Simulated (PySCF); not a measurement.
The aim was a calculation of F₆Si (SMILES F[Si-2](F)(F)(F)(F)F), charge -2, singlet, geometry from GFN2-xTB (in this run its highest filled SCF level lies above zero, so its values depend strongly on the basis, on diffuse functions most of all) with SVWN5/STO-3G in PySCF.

PySCF was given this input:
```python
from pyscf import gto, scf, dft

mol = gto.Mole()
mol.atom = '''
    F     0.398849   -1.654343   -0.164620
    Si    0.000000    0.000000   -0.000000
    F     1.175047    0.400278   -1.175616
    F    -1.175047   -0.400278    1.175616
    F     1.176101    0.161115    1.230390
    F    -0.398849    1.654343    0.164620
    F    -1.176101   -0.161115   -1.230390
'''
mol.basis = 'sto-3g'
mol.charge = -1
mol.spin = 0
mol.verbose = 4
mol.build()

mf = dft.RKS(mol)
mf.xc = 'lda,vwn'
mf.kernel()
mf.analyze()
```

Output, abridged:

```
Traceback (most recent call last):
  File "input.py", line 17, in <module>
  File "site-packages/pyscf/gto/mole.py", line 2604, in build
  File "site-packages/pyscf/gto/mole.py", line 2392, in nelec
RuntimeError: Electron number 69 and spin 0 are not consistent
Note mol.spin = 2S = Nalpha - Nbeta, not 2S+1
```

**Question.** Diagnose this run.

**Answer.** The charge was typed as -1. The program stops before any SCF cycle: `RuntimeError: Electron number 69 and spin 0 are not consistent`. Mend: charge=-2.
```diff
 mol.basis = 'sto-3g'
-mol.charge = -1
+mol.charge = -2
 mol.spin = 0
```
The mended run converges to -870.94147 Eh.
